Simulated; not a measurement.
Br$_{2}$Pb (SMILES [Br][Pb][Br]), singlet, geometry from GFN2-xTB (such geometries of metal compounds can be far from the true shape) (core potentials on Pb).

The program was given this input:
Input:
```yaml
crystal:
  periodic: [false, false, false]
  atoms:
    - {symbol: Pb, position_ang: [0.00240630, 0.00054633, 0.75031546]}
    - {symbol: Br, position_ang: [1.12249584, -1.65311511, -0.88134668]}
    - {symbol: Br, position_ang: [-1.12813346, 1.65183512, -0.87653525]}
basis:
  gaussian:
    orbitals: def2-SVP
hamiltonian:
  xc: pbe
```

### Question
Estimate the total energy that the program with PBE/def2-SVP returns for this input.

### Answer
-5339.9374 Eh

### Question
What is the computed number of basis functions (PBE/def2-SVP)?

### Answer
90
